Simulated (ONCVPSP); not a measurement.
# LDA (Perdew-Wang 92) ONCV dataset for uranium, scalar-relativistic all-electron reference.

ONCVPSP 4.0.1 input, shortened (lines: element, Z, core and valence counts, functional; n l f; lmax; l rc ep ncon nbas qcut; lloc lpopt rc5 dvloc0; l nproj debl; icmod fcfact rcfact), LDA (Perdew-Wang 92), scalar-relativistic:

```
  U 92.00   14    3  -001012      upf
    1    0    2.00
    2    0    2.00
    2    1    6.00
    3    0    2.00
    3    1    6.00
    3    2   10.00
    4    0    2.00
    4    1    6.00
    4    2   10.00
    4    3   14.00
    5    0    2.00
    5    1    6.00
    5    2   10.00
    6    0    2.00
    5    3    3.00
    6    1    6.00
    6    2    1.00
    3
    0    4.00    0.38    4    7    1.40
    1    2.35    0.00    4    8    5.50
    2    4.00    0.00    5    9    4.30
    3    1.60    0.00    4    9    8.70
    4    4    1.50    0.00
    0    2    2.30
    1    2    0.30
    2    2    2.50
    3    2    0.30
    4    0.65    0.00
```

(1) Does the generator finish with these settings?

Answers

(1) No. ONCVPSP 4.0.1 stopped with "ERROR pspot: first pseudo wave function has node, program will stop": the optimised pseudo-wave of the first projector has a node, so the radial equation cannot be inverted for a potential. It happened in the s channel.

Time and hardware: the ONCVPSP run behind this lasted 0.81 s of wall time on one thread (processor not recorded).
